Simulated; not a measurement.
The structure below was handed to an optimiser as a first guess. C2H5ClSi2 (intended: SMILES [SiH3][SiH2]C#CCl), torsions set: H6-Si1-Si2-C3 = 60 deg.

```xyz
10

Si    -1.6485    -0.6355    -0.2134
Si     0.5764    -0.7073    -0.3854
C      1.2791     0.8089     0.3226
C      1.7439     1.8162     0.7930
Cl     2.4097     3.2606     1.4677
H     -2.1562     0.5341    -0.9457
H     -2.2213    -1.8615    -0.7885
H     -2.0266    -0.5322     1.2037
H      0.9558    -0.8090    -1.8022
H      1.0877    -1.8743     0.3483
```
Charge 0, spin multiplicity 1.

Method: PBE0/def2-TZVP, restricted.

After 7 energy evaluations the energy has fallen by 5.87 kcal/mol and the intended bonds are there. The end point (Cs): minimum. The set torsions now read 60°.

Final geometry:
Bond lengths (Å): Si1–Si2 2.343, Si1–H6 1.487, Si1–H7 1.488, Si1–H8 1.487, Si2–C3 1.820, Si2–H9 1.487, Si2–H10 1.487, C3–C4 1.210, C4–Cl5 1.623; angles (°): Si2–Si1–H6 110.1, Si2–Si1–H7 109.8, Si2–Si1–H8 110.1, H6–Si1–H7 108.9, H6–Si1–H8 109.1, H7–Si1–H8 108.9, Si1–Si2–C3 109.5, Si1–Si2–H9 110.5, Si1–Si2–H10 110.5, C3–Si2–H9 108.9, C3–Si2–H10 108.9, H9–Si2–H10 108.5, Si2–C3–C4 177.9, C3–C4–Cl5 179.7.

Bonds are judged by distance (1.2 times the sum of covalent radii, 1.32 for bridging hydrogen, 1.5 where pieces are held stiffly; atoms across a flat four-ring of two O, N, S or halogen bridges, and doubly bridged s-block atoms, are not joined).
